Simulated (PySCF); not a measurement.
CH5Si, charge +1, singlet, geometry from GFN2-xTB (a state made from the parent by changing its charge); CCSD/6-31G* run with PySCF.

Starting point, a job that works:

Input for PySCF:
```python
from pyscf import gto, scf, cc

mol = gto.Mole()
mol.atom = '''
    C    -1.19476327   -0.17728813   -0.00476788
    Si    0.65173023    0.09563058    0.00161264
    H    -1.69142313    0.43023253   -0.76799749
    H    -1.45326107   -1.22436311   -0.19855561
    H    -1.64389183    0.09463170    0.95500504
    H     1.23079025    1.43340636    0.03633281
    H     1.60214217   -1.00900686   -0.01875446
'''
mol.basis = '6-31g*'
mol.charge = 1
mol.verbose = 4
mol.build()

mf = scf.RHF(mol)
mf.kernel()

mycc = cc.CCSD(mf)
mycc.kernel()
print('E(CCSD) = %.10f' % mycc.e_tot)
```

It converges to -329.63052 Eh.

Edit:
```diff
 mol.basis = '6-31g*'
-mol.charge = 1
+mol.charge = 2
 mol.build()
```

### Question
What happens when this is run?

### Answer
The charge was typed as 2. The program stops before any SCF cycle: `RuntimeError: Electron number 23 and spin 0 are not consistent`.

Edit:
```diff
 mf = scf.RHF(mol)
-mf.kernel()
+mf.kernel
+print('E =', mf.e_tot)
```

### Question
Predict the outcome of the edited job.

### Answer
mf.kernel was named but not called. The script prints E = 0, as no SCF has run by then; the correlated step runs the SCF itself and ends at -329.63052 Eh, so the printed SCF energy alone is wrong.

Edit:
```diff
 mol.charge = 1
+mol.unit = 'Bohr'
 mol.build()
```

### Question
What does the program do after this edit?

### Answer
unit='Bohr' was typed over coordinates in ångström. The run ends without an error, but with the wrong result: -325.39166 Eh against -329.63052 Eh for the correct input (4.24 Eh). Signs: nuclear repulsion 105.51 Eh in place of 55.83 Eh.

Edit:
```diff
 mf = scf.RHF(mol)
-mf.kernel()
```

### Question
What happens when this is run?

### Answer
The SCF wasn't run ahead of the correlated step. The program accepts it and gives the same energy as the correct input, -329.63052 Eh, so here the slip does no harm.
